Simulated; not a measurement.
`BN(C)[SiH2][SiH3]` + NH₃ → `BN(C)[SiH2]N` + SiH₄  (cleavage of the Si–Si bond)

Gas-phase electronic energies from the program, PBE0-D4/def2-TZVP geometries. CCSD(T)/CBS adds triple-zeta CCSD(T) − MP2 to the extrapolated MP2 energy (def2 sets, frozen cores). This one scheme is used for every species. Functionals use def2-TZVPP. B3LYP here is the variant with VWN-RPA as its local correlation; programs differ in this. Each species was taken in one conformer, which may not be the lowest.

| level | ΔE (kJ/mol) | difference from CCSD(T)/CBS |
| --- | --- | --- |
| r2SCAN-D4 | -55.6 | 1.3 |
| PBE0-D4 | -46.3 | 10.6 |
| B3LYP-D4 | -58.4 | -1.5 |
| ωB97X-V | -58.2 | -1.3 |
| ωB97M-V | -63.8 | -6.9 |
| B2PLYP | -64.7 | -7.8 |
| PBE | -43.8 | 13.1 |
| r2SCAN | -56.4 | 0.5 |
| B3LYP | -62.9 | -6.0 |
| HF/def2-TZVPP | -78.7 | -21.8 |
| CCSD/def2-TZVPP | -61.5 | -4.6 |
| CCSD(T)/def2-TZVPP | -58.9 | -2.0 |
| SCS-MP2/def2-QZVPP | -67.3 | -10.4 |
| HF/CBS(def2) | -79.5 | -22.6 |
| MP2/CBS(def2) | -63.6 | -6.7 |
| CCSD/CBS(def2) | -59.5 | -2.6 |
| CCSD(T)/CBS | -56.9 | 0 |

Largest T1 diagnostic among the species: 0.013.

The D4 term adds +4.5 kJ/mol with B3LYP and +2.7 kJ/mol with PBE0; it sums over pairs of atoms, weighted by their polarisabilities, and B3LYP, whose exchange is more repulsive, gets the larger term. From PBE to PBE0 (25 % exact exchange), in def2-TZVPP and without D4, ΔE moves by −5.1 kJ/mol. In def2-TZVPP, CCSD(T) changes the Hartree–Fock value by +19.7 kJ/mol (the triples alone add +2.6 kJ/mol) and MP2 changes it by +13.1 kJ/mol.

CCSD(T)/CBS has its own doubt, a few kJ/mol and more with outer-core shells, so smaller differences from it don't rank the levels.

Wall times of runs on species here (4 to 15 atoms): PBE0-D4/def2-TZVPP single point (4 runs), 0.45 to 4.6 s each on 2 to 4 threads; r2SCAN-D4/def2-TZVPP single point (4 runs), 1.2 to 7 s each on 2 to 4 threads; CCSD(T)/def2-QZVPP single point (2 runs), 10 to 12 s each on 2 threads; CCSD(T)/def2-TZVPP single point (4 runs), 1 s to 18 min each on 2 to 4 threads. They ran on various AMD EPYC and Arm Neoverse processors (where recorded). Some hosts were shared, and the program was a development build.
